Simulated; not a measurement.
Consider the ligand exchange at the Si–C bond: `CC(F)[SiH2]F` + `BC(=C)O` → `BC(=C)O[SiH2]F` + `CCF`.

Computed with an electronic-structure code on PBE0-D4/def2-TZVP structures; ΔE is electronic, products minus reactants. CCSD(T)/CBS is the MP2 limit (def2-TZVPP, def2-QZVPP) plus CCSD(T) − MP2 in def2-TZVPP, frozen cores. DFT in def2-TZVPP. B3LYP here is the variant with VWN-RPA as its local correlation; programs differ in this. One conformer a species, not always the lowest.

**Question.** Is it downhill or uphill in electronic energy at CCSD(T)/CBS, and by how much? (An estimate is asked.)

**Answer.** Computed: Downhill: ΔE = -1.26 eV.

**Question.** What do these levels give: B3LYP-D4, PBE, r2SCAN, PBE0, CCSD(T)/def2-TZVPP, SCS-MP2/def2-QZVPP? (An estimate is asked.)

**Answer.** The program gave: B3LYP-D4 -1.25, PBE -1.08, r2SCAN -1.21, PBE0 -1.16, CCSD(T)/def2-TZVPP -1.28, SCS-MP2/def2-QZVPP -1.33 eV.

Largest T1 diagnostic among the species: 0.013.

From PBE to PBE0 (25 % exact exchange), in def2-TZVPP and without D4, ΔE moves by −0.09 eV. In def2-TZVPP, CCSD(T) changes the Hartree–Fock value by +0.18 eV (the triples alone add +0.03 eV) and MP2 changes it by +0.14 eV.

Wall-clock times of runs on species here (8 to 12 atoms): PBE0-D4/def2-TZVPP single point (4 runs), 1.6 to 15 s each on 2 to 4 threads; PBE0-D4/def2-TZVP vibrational analysis (2 runs), 30 s to 6.5 min each on 2 threads. They ran on Arm Neoverse V2 or Intel Xeon at 2.5 GHz (where recorded). Some hosts were shared, so the times are rough. The program was a development build.
